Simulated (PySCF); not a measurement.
Two species compared at the same levels of theory.

First species: MgMeBr, CH3BrMg.
Cartesian coordinates in Å at the PBE0-D3(BJ)/def2-SVP level; atoms count from 1:
```xyz
6
CH3BrMg angstrom
Mg     0.0044   -0.0256   -1.1954
C     -0.0034    0.0231    0.8848
H     -0.4553    0.9522    1.2710
H      1.0184   -0.0393    1.2953
H     -0.5769   -0.8197    1.3060
Br     0.0128   -0.0907   -3.5616
```

Second species: C5H12N2Si.
SMILES with atom numbers: `[CH2:1]=[CH:2][CH2:3][C@H:4]1[CH2:5][NH:6][SiH2:7][NH:8]1` (hydrogens: H9, H10 on C1; H11 on C2; H12, H13 on C3; H14 on C4; H15, H16 on C5; H17 on N6; H18, H19 on Si7; H20 on N8)

Levels: PBE0/def2-SVPD for HOMO energy, LUMO energy, HOMO–LUMO gap and static isotropic polarisability; TDDFT PBE0/def2-SVPD for lowest singlet excitation. Geometries: PBE0-D3(BJ)/def2-SVP. Each structure is a single optimised conformer of the isolated species, non-relativistic unless stated. Electronic properties by PySCF.

Values for the first species:

```
HOMO energy                     : -7.66 eV
LUMO energy                     : -1.14 eV
HOMO–LUMO gap                   : 6.52 eV
Lowest singlet excitation       : 5.68 eV
Static isotropic polarisability : 62.4 au
```

Problem. Estimate the same properties for the second species, and the change in each.

Solution. 
```
                       property     first    second  second less first
                    HOMO energy  -7.66 eV  -6.58 eV           +1.08 eV
                    LUMO energy  -1.14 eV   0.16 eV           +1.30 eV
                  HOMO–LUMO gap   6.52 eV   6.74 eV           +0.22 eV
      lowest singlet excitation   5.68 eV   5.71 eV           +0.03 eV
static isotropic polarisability   62.4 au  101.1 au           +38.7 au
```

On the first: S1 lies 0.84 eV below the HOMO–LUMO gap. No computed singlet falls in the visible range (750 to 380 nm, 1.65 to 3.26 eV); S1 lies 2.42 eV above its blue end. The calculation is non-relativistic and has no spin–orbit coupling, an omission that weighs most on bromine.

On the second: S1 lies 1.03 eV below the HOMO–LUMO gap; its leading configuration is HOMO→LUMO+1, weight 0.79. The polarisability is 14.98 Å³ as a volume (1 au = 0.148185 Å³), or 1.44 au for each of the 70 electrons.

Run times: of two timed runs behind this (TDDFT PBE0/def2-SVPD; inputs of 6 to 20 atoms), the shorter took 5.9 s of wall time and the longer 65 s, on one thread of Arm Neoverse V2 (where recorded). Some hosts were shared with other jobs.
